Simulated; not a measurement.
A geometry optimisation was started from the structure below. C3H10Ge (intended: SMILES C[CH](C)[GeH3]), positions of C3 and Ge4 exchanged.

```xyz
14

C     -0.6089     1.2494    -0.6328
C     -0.2445     0.1705     0.3861
C      1.6706    -0.2074     0.2977
Ge    -1.0391    -1.1107     0.1369
H     -1.6920     1.4873    -0.5670
H     -0.3765     0.9080    -1.6644
H     -0.0357     2.1775    -0.4236
H     -0.4765     0.5454     1.4062
H     -2.1283    -0.9063     0.2136
H     -0.8187    -1.5177    -0.8733
H     -0.7744    -1.8751     0.8981
H      2.0329    -1.2800     1.3562
H      2.4653     1.0924     0.5825
H      2.0257    -0.7333    -1.1164
```
Charge 0, spin multiplicity 1.

Level of theory: PBE0/def2-TZVP, restricted as run.

After 9 energy evaluations the energy has fallen by 1852.3 kJ/mol and it is the intended molecule with like atoms exchanged. Against the start: Newly counted as bonds: C2–C3 (1.95 → 1.52 Å), C3–H12 (1.55 → 1.09 Å), C3–H13 (1.55 → 1.10 Å), C3–H14 (1.55 → 1.09 Å). The end point (Cs): minimum.

Final geometry:
Bond lengths (Å): C1–C2 1.523, C1–H5 1.093, C1–H6 1.094, C1–H7 1.095, C2–C3 1.523, C2–Ge4 1.971, C2–H8 1.096, C3–H12 1.093, C3–H13 1.095, C3–H14 1.094, Ge4–H9 1.541, Ge4–H10 1.542, Ge4–H11 1.541; angles (°): C2–C1–H5 112.1, C2–C1–H6 111.3, C2–C1–H7 110.8, H5–C1–H6 107.6, H5–C1–H7 107.6, H6–C1–H7 107.2, C1–C2–C3 111.7, C1–C2–Ge4 110.9, C1–C2–H8 108.8, C3–C2–Ge4 110.9, C3–C2–H8 108.8, Ge4–C2–H8 105.5, C2–C3–H12 112.2, C2–C3–H13 110.8, C2–C3–H14 111.3, H12–C3–H13 107.6, H12–C3–H14 107.6, H13–C3–H14 107.2, C2–Ge4–H9 110.7, C2–Ge4–H10 109.6, C2–Ge4–H11 110.7, H9–Ge4–H10 108.5, H9–Ge4–H11 108.7, H10–Ge4–H11 108.5.

The multiplicity was held at 1; other spin states were not compared, and one may lie lower. Bonds are judged by distance (1.2 times the sum of covalent radii, 1.32 for bridging hydrogen, 1.5 where pieces are held stiffly; atoms across a flat four-ring of two O, N, S or halogen bridges, and doubly bridged s-block atoms, are not joined).
